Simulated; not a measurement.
Born–Oppenheimer molecular dynamics of BBrFH₃ (6 atoms, charge 0, multiplicity 1). It starts at the highest image of a converged band, a first-order saddle point between two minima.

All numbers below come from RKS B3LYP/def2-SVP.

```
ensemble                      : NVE (velocity Verlet)
time step                     : 0.5 fs
steps asked                   : 200
starting velocities drawn for : 300 K
seed                          : 7465
```

First frame:

```xyz
6
Properties=species:S:1:pos:R:3
B 0.010 -0.174 0.040
F 0.006 0.125 1.549
H 1.063 0.109 -0.452
H -1.062 0.040 -0.444
Br 0.082 -2.335 0.559
H 0.045 -1.048 1.671
```

Task: What does the run give?

Result: The run went to its last step.

```yaml
steps_done: 200
time_covered: 100 fs
mean_temperature_over_the_second_half: 530 K
spread_of_the_potential_energy_over_the_second_half: 7.0 meV per atom
mean_potential_energy_of_the_second_half_above_the_start: -19.8 meV per atom
```

The conserved energy stayed within 0.18 meV per atom of its start (net change 0.014 meV per atom), so the integration is sound. The kinetic energy rose, since the run started high on the potential surface and went downhill. It ends in pieces (BBrH2 + FH), so much of that is their flight and rotation, not heat. A run of 0.1 ps of so small a system gives no equilibrium averages. The orbitals stay closed-shell, which can raise the energy where a bond breaks towards radicals; this wasn't checked here.

Task: What happens to the structure?

Result: Between its relaxed ends the band would form B1–Br5, F2–H6 and break B1–F2, Br5–H6. These pairs go: B1–Br5 2.22 → 1.89 Å, F2–H6 1.18 → 0.96 Å, B1–F2 1.54 → 2.75 Å, Br5–H6 1.70 → 2.92 Å. In the last frame they stand as after the step (other bonds may differ from the relaxed reactants and products). It ends as BBrH2 + FH. Pairs count as bonded within 1.25 times the sum of covalent radii (0.12 Å more for H–H). The details hang on the random start.

Task: How do temperature and energy run in time?

Result: 
```tsv
time (fs)	T (K)	potential energy less start (eV)	conserved less start (meV/atom)
0	300	0.000	0.00
3	194	0.055	0.09
6	144	0.081	0.05
9	145	0.080	0.09
12	263	0.019	0.01
15	304	-0.002	0.04
18	303	-0.001	0.03
21	290	0.006	0.08
24	422	-0.063	0.05
27	574	-0.141	-0.01
30	595	-0.152	0.04
33	537	-0.123	-0.02
36	480	-0.093	0.02
39	446	-0.075	0.12
42	624	-0.168	-0.12
45	536	-0.121	0.08
48	516	-0.111	0.09
51	579	-0.145	-0.08
54	652	-0.183	-0.07
57	599	-0.154	0.13
60	608	-0.160	-0.08
63	524	-0.116	-0.11
66	446	-0.075	0.10
69	512	-0.109	0.08
72	613	-0.162	-0.09
75	570	-0.140	0.01
78	499	-0.102	0.16
81	546	-0.127	0.04
84	633	-0.173	-0.11
87	543	-0.125	0.06
90	432	-0.068	0.09
93	391	-0.047	-0.08
96	448	-0.077	-0.10
99	436	-0.070	0.13
```

Time of the run: 8.4 min on 1 thread of Arm Neoverse V1, with other jobs on the host, peak memory 0.16 GiB.
